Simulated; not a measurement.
Species: the protactinium ion Pa+. Configuration: [Rn] 5f2 6d1 6f1 (not the ground configuration).

All-electron calculation, Dirac Kohn-Sham, PBE, spin-unpolarised, spherical densities, point nucleus; open shells are shared between the two j in proportion to 2j + 1. Program: a radial shooting solver on a logarithmic mesh with Libxc functionals.

Energy parts (hartree):
part                       energy
total                 -27301.4597
kinetic                33309.1516
electron-nucleus      -70315.4738
Hartree                10173.7407
exchange-correlation    -468.8782

Orbitals (lengths in bohr, moments of r in powers of bohr):
[
 {"orbital": "1s1/2", "occ.": "2", "eigenvalue (hartree)": "-4145.444", "<1/r>": "120.7", "<r^4>": "2.070e-07", "<r^2>": "0.0002695", "<r>": "0.01386"},
 {"orbital": "2s1/2", "occ.": "2", "eigenvalue (hartree)": "-771.2128", "<1/r>": "30.41", "<r^4>": "0.00002828", "<r^2>": "0.003980", "<r>": "0.05744"},
 {"orbital": "2p1/2", "occ.": "2", "eigenvalue (hartree)": "-743.2013", "<1/r>": "30.30", "<r^4>": "0.00001625", "<r^2>": "0.002751", "<r>": "0.04660"},
 {"orbital": "2p3/2", "occ.": "4", "eigenvalue (hartree)": "-609.8890", "<1/r>": "22.50", "<r^4>": "0.00003017", "<r^2>": "0.003918", "<r>": "0.05670"},
 {"orbital": "3s1/2", "occ.": "2", "eigenvalue (hartree)": "-194.1586", "<1/r>": "11.07", "<r^4>": "0.001007", "<r^2>": "0.02575", "<r>": "0.1495"},
 {"orbital": "3p1/2", "occ.": "2", "eigenvalue (hartree)": "-181.4760", "<1/r>": "10.96", "<r^4>": "0.0008570", "<r^2>": "0.02317", "<r>": "0.1406"},
 {"orbital": "3p3/2", "occ.": "4", "eigenvalue (hartree)": "-150.8483", "<1/r>": "8.902", "<r^4>": "0.001346", "<r^2>": "0.02932", "<r>": "0.1588"},
 {"orbital": "3d3/2", "occ.": "4", "eigenvalue (hartree)": "-130.7688", "<1/r>": "8.805", "<r^4>": "0.0008547", "<r^2>": "0.02203", "<r>": "0.1370"},
 {"orbital": "3d5/2", "occ.": "6", "eigenvalue (hartree)": "-124.5229", "<1/r>": "8.386", "<r^4>": "0.0009731", "<r^2>": "0.02367", "<r>": "0.1424"},
 {"orbital": "4s1/2", "occ.": "2", "eigenvalue (hartree)": "-49.34403", "<1/r>": "4.739", "<r^4>": "0.02059", "<r^2>": "0.1198", "<r>": "0.3256"},
 {"orbital": "4p1/2", "occ.": "2", "eigenvalue (hartree)": "-43.65780", "<1/r>": "4.624", "<r^4>": "0.02107", "<r^2>": "0.1198", "<r>": "0.3242"},
 {"orbital": "4p3/2", "occ.": "4", "eigenvalue (hartree)": "-35.71899", "<1/r>": "3.916", "<r^4>": "0.03182", "<r^2>": "0.1476", "<r>": "0.3605"},
 {"orbital": "4d3/2", "occ.": "4", "eigenvalue (hartree)": "-26.66336", "<1/r>": "3.735", "<r^4>": "0.03371", "<r^2>": "0.1476", "<r>": "0.3579"},
 {"orbital": "4d5/2", "occ.": "6", "eigenvalue (hartree)": "-25.19989", "<1/r>": "3.588", "<r^4>": "0.03781", "<r^2>": "0.1566", "<r>": "0.3688"},
 {"orbital": "4f5/2", "occ.": "6", "eigenvalue (hartree)": "-13.31167", "<1/r>": "3.315", "<r^4>": "0.04149", "<r^2>": "0.1518", "<r>": "0.3597"},
 {"orbital": "4f7/2", "occ.": "8", "eigenvalue (hartree)": "-12.93445", "<1/r>": "3.260", "<r^4>": "0.04389", "<r^2>": "0.1563", "<r>": "0.3651"},
 {"orbital": "5s1/2", "occ.": "2", "eigenvalue (hartree)": "-11.11866", "<1/r>": "2.090", "<r^4>": "0.3812", "<r^2>": "0.5210", "<r>": "0.6826"},
 {"orbital": "5p1/2", "occ.": "2", "eigenvalue (hartree)": "-8.93691", "<1/r>": "1.977", "<r^4>": "0.4628", "<r^2>": "0.5689", "<r>": "0.7117"},
 {"orbital": "5p3/2", "occ.": "4", "eigenvalue (hartree)": "-7.09075", "<1/r>": "1.716", "<r^4>": "0.7061", "<r^2>": "0.7021", "<r>": "0.7909"},
 {"orbital": "5d3/2", "occ.": "4", "eigenvalue (hartree)": "-3.90792", "<1/r>": "1.491", "<r^4>": "1.238", "<r^2>": "0.9031", "<r>": "0.8915"},
 {"orbital": "5d5/2", "occ.": "6", "eigenvalue (hartree)": "-3.63583", "<1/r>": "1.437", "<r^4>": "1.407", "<r^2>": "0.9618", "<r>": "0.9200"},
 {"orbital": "5f5/2", "occ.": "0.857143", "eigenvalue (hartree)": "-0.43554", "<1/r>": "0.8791", "<r^4>": "18.68", "<r^2>": "2.894", "<r>": "1.528"},
 {"orbital": "5f7/2", "occ.": "1.14286", "eigenvalue (hartree)": "-0.40904", "<1/r>": "0.8552", "<r^4>": "21.42", "<r^2>": "3.077", "<r>": "1.573"},
 {"orbital": "6s1/2", "occ.": "2", "eigenvalue (hartree)": "-2.01253", "<1/r>": "0.8791", "<r^4>": "9.319", "<r^2>": "2.551", "<r>": "1.512"},
 {"orbital": "6p1/2", "occ.": "2", "eigenvalue (hartree)": "-1.38970", "<1/r>": "0.7767", "<r^4>": "15.18", "<r^2>": "3.210", "<r>": "1.691"},
 {"orbital": "6p3/2", "occ.": "4", "eigenvalue (hartree)": "-1.08772", "<1/r>": "0.6714", "<r^4>": "25.20", "<r^2>": "4.125", "<r>": "1.917"},
 {"orbital": "6d3/2", "occ.": "0.4", "eigenvalue (hartree)": "-0.40173", "<1/r>": "0.4573", "<r^4>": "130.5", "<r^2>": "8.877", "<r>": "2.779"},
 {"orbital": "6d5/2", "occ.": "0.6", "eigenvalue (hartree)": "-0.37859", "<1/r>": "0.4382", "<r^4>": "153.8", "<r^2>": "9.626", "<r>": "2.893"},
 {"orbital": "6f5/2", "occ.": "0.428571", "eigenvalue (hartree)": "-0.09187", "<1/r>": "0.1374", "<r^4>": "9892", "<r^2>": "82.48", "<r>": "8.612"},
 {"orbital": "6f7/2", "occ.": "0.571429", "eigenvalue (hartree)": "-0.09144", "<1/r>": "0.1370", "<r^4>": "10080", "<r^2>": "83.38", "<r>": "8.661"}
]

The highest occupied level is 6f7/2 at -2.488 eV. The density falls to 0.001 e/bohr^3 at r = 4.23 bohr. Summed over all electrons, <r^2> = 146.0 bohr^2, which gives a Langevin (diamagnetic) susceptibility term of -116 x 10^-6 cm^3/mol.

The run behind this needed 0.27 s (wall time) on one thread (processor not recorded).
